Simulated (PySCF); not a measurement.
A geometry optimisation on MoCp(NO)2H (`[H][Mo-]1234(<-[N]#[O+])(<-[N]#[O+])<-[cH]5[cH]->1[cH]->2[cH-]->3[cH]->45`).

Method: PBE0-D3(BJ)/def2-SVP geometry optimisation, gas phase, def2 core potentials past Kr (PySCF 2.14.0). Start geometry: GFN2-xTB. A driver script takes a list of jobs; this job's settings line and coordinates (Å) are shown.

Input:
```
{"job": {"xc": "PBE0", "basis": "def2-SVP", "d3": "d3bj", "grid": 1, "maxiter": 30, "shake": 0.03, "kind": "geom"}, "charge": 0, "multiplicity": 1}
Mo     0.005080    -0.177170    -0.896400
C     -1.296470     0.049310     1.068330
C     -0.309380     1.032830     1.075350
C      1.090910     0.377100     1.095280
C      0.730850    -1.047650     1.052870
C     -0.673290    -1.194070     1.076610
H     -2.305050     0.247310     1.257670
H     -0.349040     2.118210     1.246500
H      1.953130     0.846160     1.329280
H      1.468460    -1.811010     1.302750
H     -1.200050    -2.164160     1.240170
N      1.372830    -0.117910    -1.941240
O      2.255750    -0.016800    -2.628460
N     -0.819820     1.119990    -1.947020
O     -1.204350     1.970460    -2.609110
H     -0.753900    -1.266550    -1.656170
```

Output:
```
step   0  E = -521.36384218  max force = 0.158516
step   1  E = -521.41440144  max force = 0.030739
step   2  E = -521.42129968  max force = 0.017386
step   3  E = -521.42590934  max force = 0.010540
step   4  E = -521.42673586  max force = 0.007723
step   5  E = -521.42717597  max force = 0.003865
step   6  E = -521.42742143  max force = 0.003401
step   7  E = -521.42766927  max force = 0.002778
step   8  E = -521.42778058  max force = 0.002126
step   9  E = -521.42783371  max force = 0.000810
step  10  E = -521.42785048  max force = 0.000911
step  11  E = -521.42785528  max force = 0.000400
optimisation converged
```

Energies in Eh; «max force» is the largest Cartesian gradient component in Eh/bohr.

Q: How much energy does the optimisation release, in eV?

A: E(step 0) − E(last step) = 0.064013 Eh, which is 1.742 eV.

Q: Give the first gradient maximum in eV/Å.

A: With 1 Eh/bohr = 51.422 eV/Å, 8.151 eV/Å.

Summary of the converged run: final energy -521.42786 Eh after 11 steps; dipole 3.63 D.

Q: Give the final coordinates.

A: 0.160 Å rms from the input after alignment:
```
atom  x, y, z in Å
Mo1    0.0188    0.0337   -0.8713
C2    -1.2802    0.0618    1.1188
C3    -0.2473    1.0358    1.2438
C4     0.9996    0.3549    1.2458
C5     0.7387   -1.0404    1.1223
C6    -0.6678   -1.2169    1.0421
H7    -2.3508    0.2599    1.0938
H8    -0.3910    2.1115    1.3374
H9     1.9815    0.8167    1.3415
H10    1.4843   -1.8340    1.0990
H11   -1.1876   -2.1681    0.9470
N12    1.4584   -0.0849   -1.9647
O13    2.4291   -0.1514   -2.5988
N14   -0.8605    1.1740   -1.9717
O15   -1.4414    1.9539   -2.6066
H16   -0.7181   -1.3403   -1.5120
```

Q: Estimate the wall time. Hardware: one thread of an Arm Neoverse V2, no GPU, on a shared host. And the peak memory of the process?

A: About 4.4 min, with 0.86 GiB resident at the peak, the Python interpreter and its libraries included.
Labels such as C1 count atoms from 1, the log's own numbers from 0.
